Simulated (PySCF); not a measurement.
Gas-phase XPS of `C[CH2][Ge@H]([CH3])[SiH3]`, computed

Compound: C₃H₁₂GeSi.
Z-matrix (Å and degrees, PBE0-D3(BJ)/def2-SVP geometry), rows numbered from 1:
```
C 
C   1  1.5234
Ge  2  1.9692  1  113.67
C   3  1.9611  2  109.70  1    63.32
Si  3  2.3884  2  109.89  1   -57.37
H   1  1.1020  2  111.71  3    61.76
H   1  1.1018  2  111.81  3   -58.15
H   1  1.1018  2  111.74  3  -178.18
H   2  1.1022  1  110.87  3  -121.61
H   2  1.1030  1  110.80  3   120.69
H   3  1.5474  2  108.93  1  -177.36
H   4  1.0998  3  110.34  2   -62.33
H   4  1.0994  3  110.87  2   177.61
H   4  1.1003  3  110.18  2    57.50
H   5  1.4972  3  111.18  2   -55.97
H   5  1.4981  3  110.09  2    63.62
H   5  1.4968  3  111.38  2  -176.84
```

Method: PySCF 2.14.0, delta-SCF UKS SCAN, pcX-2 on the ionised atom, pcseg-1 elsewhere, spin-free X2C. Each binding energy is the total energy of the core-ionised species, with the hole localised on one atom, minus that of the ground state; both are solved self-consistently, so orbital relaxation is included.

Question: What binding energy does each computed site have?

Answer: 
| atom(s) | bonded to | level | binding energy (eV) | 2p1/2 (eV) | above the level's lowest (eV) | count |
| --- | --- | --- | --- | --- | --- | --- |
| Si5 | 3 H and Ge | Si 1s | 1845.93 | – | 0.00 | 1 |
| C1 | C and 3 H | C 1s | 290.59 | – | +0.57 | 1 |
| C4 | 3 H and Ge | C 1s | 290.03 | – | +0.01 | 1 |
| C2 | C, 2 H and Ge | C 1s | 290.02 | – | 0.00 | 1 |
| Si5 | 3 H and Ge | Si 2p3/2 | 106.23 | 106.85 | 0.00 | 1 |

The listed C 1s values span 0.57 eV, from C2 (bonded to C, 2 H and Ge) to C1 (bonded to C and 3 H). The values 290.02 and 290.03 eV lie too close for their order to be trusted.

Question: Express the binding energy of C 1s of C1 in atomic units and per mole.

Answer: 290.59 eV = 10.6790 Eh = 28038 kJ/mol.

The 2p values add to the ΔSCF energy of one spin-free hole a correction within the shell (spin–orbit coupling, ligand field). 2p1/2 minus 2p3/2 (ligand field included): Si 0.62 eV. No level of germanium is listed. Isolated species at its PBE0-D3(BJ)/def2-SVP geometry (one conformer only).

Time: 49 s wall. Hardware: one thread, x86-64 server, no GPU, shared host.
